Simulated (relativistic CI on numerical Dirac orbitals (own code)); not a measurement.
Radial Dirac CI calculation of Es+.

Command:

```sh
python run_levels.py task.json out
```

Input:

```
atom Es  Z=99  charge=1  electrons=98
nucleus A=252  rms_radius_fm=5.8505
hamiltonian dirac-coulomb  breit=on  qed=on  c_scale=1
orbitals kli  potential=per-configuration
slater_scale 1
correlation none
mixing on
grid step=0.0125 r_max=113.26
scf mixing=0.4 start=green max_iterations=20 tolerance=2e-08 node_fill=0.05
configurations
  [Rn] 5f11 7s
end
```

Output:

```
SCF 1: [Rn] 5f11 7s
 iter      energy (Ha)   residual   last orbital (Ha)
    1    -33912.876571   2.55e+00     -0.72044
    2    -33949.141321   1.02e+00     -0.47566
    3    -33951.770848   4.87e-01     -0.44633
    4    -33952.490138   9.14e-02     -0.42902
    5    -33952.468750   7.91e-02     -0.41899
    6    -33952.496823   2.67e-02     -0.42049
    7    -33952.503528   1.10e-03     -0.42201
    8    -33952.504443   4.21e-03     -0.42221
    9    -33952.503760   3.66e-04     -0.42191
   10    -33952.503707   6.68e-05     -0.42188
   11    -33952.503698   5.73e-06     -0.42187
   12    -33952.503697   4.79e-07     -0.42187
   13    -33952.503697   1.09e-07     -0.42187
   14    -33952.503697   3.86e-08     -0.42187
   15    -33952.503697   2.19e-09     -0.42187
orbital energies (Ha): 5d3/2 -5.4046  5d5/2 -4.9217  6s -2.4436  6p1/2 -1.6184  6p3/2 -1.1104  5f5/2 -0.5246  5f7/2 -0.4603  7s -0.4219
configuration averages (Ha): Dirac-Coulomb, Breit, QED
  5f11 7s                     -33952.503697   49.320793   35.248103
levels: no., configuration, term, J, E (cm-1), weight
   1 5f11 7s                5I*  8                0.0  0.92
   2 5f11 7s                3I*  7             1596.1  0.67
   3 5f11 7s                3G*  5            10694.0  0.38
   4 5f11 7s                5I*  7            11193.2  0.71
   5 5f11 7s                5I*  6            11374.6  0.63
   6 5f11 7s                3F*  4            11411.4  0.24
   7 5f11 7s                1H*  5            12512.6  0.27
   8 5f11 7s                3I*  6            12544.9  0.54
   9 5f11 7s                5S*  2            16393.9  0.36
  10 5f11 7s                3D*  1            17082.2  0.30
  11 5f11 7s                5I*  4            19374.7  0.42
  12 5f11 7s                5F*  5            19555.9  0.30
  13 5f11 7s                5G*  6            21773.7  0.46
  14 5f11 7s                5I*  5            22433.6  0.31
lowest total energy -33868.104956 Ha
end: converged
```

Against the reference input this run has: end of the grid at 113.26 bohr, iteration limit 20. The reference run ends at -33868.104956 Ha with Breit and QED terms. The change (end of the grid at 113.26 bohr, iteration limit 20) leaves the energy and the levels as they were.

With so few configurations and no correlation, terms lie too far apart (by 10 to 50 % or more near neutrality), their order can be wrong, and levels of other configurations are missing. Terms and fine structure of an open d or f shell near neutrality can be off by tens of per cent either way.

Run time about 0.18 s of CPU on one thread of Neoverse-V2 (shared host).
